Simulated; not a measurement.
A nudged elastic band was laid between two geometries of CH6BNOSi (11 atoms, charge 0, multiplicity 1).

Method: RKS B3LYP-D4/6-31G*.

```yaml
movable_images: 5
climbing_image: yes
spring: 5.0 eV/Å²
optimiser: quadratic models (default)
start_path: through a guess of the saddle point
force_threshold: 0.03 eV/Å
iteration_limit: 44
end_points: relaxed
```

Image 0:

```xyz
11
Properties=species:S:1:pos:R:3
N -0.678 1.743 0.568
C -0.229 0.611 0.135
Si 0.236 -0.854 1.274
B -0.077 0.476 -1.430
O 0.393 -0.716 -1.885
H -0.749 1.753 1.597
H -0.600 -2.050 0.988
H 1.668 -1.226 1.126
H -0.010 -0.413 2.679
H -0.356 1.367 -2.180
H 0.467 -0.748 -2.850
```

Image 6:

```xyz
11
Properties=species:S:1:pos:R:3
N -0.131 1.872 0.556
C -0.048 0.655 0.132
Si 0.229 -0.856 1.273
B -0.191 0.450 -1.427
O -0.109 -0.831 -1.872
H -0.028 1.922 1.582
H 1.484 -1.575 0.927
H 0.332 -0.340 2.669
H -0.907 -1.812 1.192
H -0.362 1.365 -2.180
H -0.202 -0.907 -2.832
```

Q: Which bonds break or form, and what moves?

A: No bond is made or broken. The dihedral N1–C2–Si3–H7 goes from 119 to -120°. The two ends are copies of one structure, up to a mirror image or an exchange of like atoms.

Q: What energy profile does the band end with?

A: The forces met the threshold. The highest image is number 3 of 0 to 6, 0.076 eV above the ends, which have the same energy within 2 meV. A vibrational analysis at the climbing image gives one clearly imaginary mode, 125i cm⁻¹: a first-order saddle point.

| image | path coordinate (Å) | energy (eV) | dihedral N1–C2–Si3–H7 (°) |
| --- | --- | --- | --- |
| 0 | 0.00 | 0.000 | 119 |
| 1 | 0.76 | 0.020 | 140 |
| 2 | 1.53 | 0.058 | 160 |
| 3 | 2.28 | 0.076 | 179 |
| 4 | 3.02 | 0.057 | -161 |
| 5 | 3.76 | 0.020 | -141 |
| 6 | 4.49 | 0.000 | -120 |

Q: What is the geometry of the highest image?

A: 
```xyz
11
Properties=species:S:1:pos:R:3:forces:R:3
N -0.300 1.805 0.552 0.01 0.00 0.00
C -0.084 0.607 0.117 -0.01 0.00 0.00
Si 0.297 -0.854 1.302 0.00 -0.01 -0.01
B -0.177 0.441 -1.451 -0.01 -0.01 0.00
O -0.121 -0.819 -1.952 0.01 0.00 0.00
H -0.249 1.862 1.582 0.00 0.01 0.00
H 0.483 -2.152 0.608 0.00 0.00 0.00
H 1.534 -0.527 2.065 0.00 0.00 0.00
H -0.818 -0.974 2.281 -0.01 0.00 0.00
H -0.301 1.393 -2.167 -0.01 0.00 0.00
H -0.199 -0.840 -2.916 0.00 0.01 0.00
```

Q: What are the harmonic wavenumbers there?

A: 125i, 68, 158, 314, 321, 451, 549, 586, 656, 709, 878, 925, 947, 949, 962, 975, 1049, 1204, 1357, 1404, 1623, 2232, 2238, 2272, 2642, 3304, 3782 cm⁻¹.

Time of the run: 6.5 min on 1 thread of Intel(R) Xeon(R) Platinum 8488C (Sapphire Rapids), with other jobs on the host, peak memory 0.2 GiB.
